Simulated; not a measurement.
The numbers below are computed, except where a source is named.
Species: Am XVIII. Configuration: [Xe] 4f14 5d10 (the NIST ground configuration). Level of theory: Dirac Kohn-Sham, LDA (Slater exchange, Perdew-Wang correlation), spin-unpolarised, spherical densities, point nucleus (a radial shooting solver on a logarithmic mesh with Libxc functionals). Some entries of the table are withheld. Estimate them.

orbital  occ.  eigenvalue (hartree)  <r^2> (bohr^2)  r(max) (bohr)
1s1/2       2             -4614.813       0.0002384       0.007645
2s1/2       2             -882.2625        0.003496        0.04618
2p1/2       2             -851.9482        0.002392        0.03265
2p3/2       4             -686.7794        0.003554        0.04200
3s1/2       2             -233.9575         0.02265         0.1306
3p1/2       2             -220.2016         0.02028         0.1207
3p3/2       4             -181.8132         0.02636         0.1392
3d3/2       4             -160.3388         0.01969         0.1067
3d5/2       6             -152.6963         0.02130         0.1115
4s1/2       2             -69.45843          0.1041         0.2899
4p1/2       2             -63.21353          0.1034         0.2856
4p3/2       4             -52.99769          0.1301         0.3211
4d3/2       4             -43.14968          0.1281            (1)
4d5/2       6             -41.28856          0.1364            (2)
4f5/2       6             -28.32990          0.1266         0.2677
4f7/2       8             -27.82870          0.1306         0.2721
5s1/2       2             -24.49280          0.4257         0.5936
5p1/2       2             -21.96703          0.4545            (3)
5p3/2       4             -19.30646          0.5601            (4)
5d3/2       4             -15.52789          0.6541         0.7170
5d5/2       6             -15.09682          0.6897         0.7376
6s1/2       0             -11.72550           1.466          1.140
6p1/2       0             -10.71277           1.610          1.192
6p3/2       0              -9.83860           1.890          1.302

Answer. 
(1) 4d3/2 r(max) (bohr): 0.3081
(2) 4d5/2 r(max) (bohr): 0.3182
(3) 5p1/2 r(max) (bohr): 0.6076
(4) 5p3/2 r(max) (bohr): 0.6768

Timing: the run behind this took 0.24 s (wall time) on one thread of Arm Neoverse N1. The host was shared with other jobs.
